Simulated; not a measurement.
The gradient vanishes at this geometry of CH6F2Si2 (drawn as F[SiH](F)C[SiH3]).

```xyz
11

F      1.3876     0.5326    -2.3018
Si     0.7524     1.0081    -0.9235
F      0.1637     2.4666    -1.1592
C     -0.6035    -0.1422    -0.4270
Si    -0.3789    -0.9569     1.2506
H      1.8584     1.1345     0.0470
H     -0.6916    -0.9254    -1.1872
H     -1.5472     0.4132    -0.4233
H      0.8744    -1.7563     1.2638
H     -0.2900     0.0798     2.3124
H     -1.5253    -1.8539     1.5482
```
Charge 0, spin multiplicity 1.

Question: A frequency calculation with PBE0/def2-TZVP, restricted follows. What does it show?

Answer: First-order saddle, 43i cm⁻¹. Harmonic wavenumbers (cm⁻¹): 43i, 116, 135, 243, 267, 359, 467, 568, 726, 728, 781, 845 (the lowest ones). The lowest imaginary mode moves mainly H8, H7, H9, H10, H6. Stepping along it and relaxing lowers the energy by 0.89 kcal/mol: the bonds are kept (that point against this one: another conformation, F–Si–C–Si torsions 58/175° against 120/122°), and the point group is then C1 (minimum).
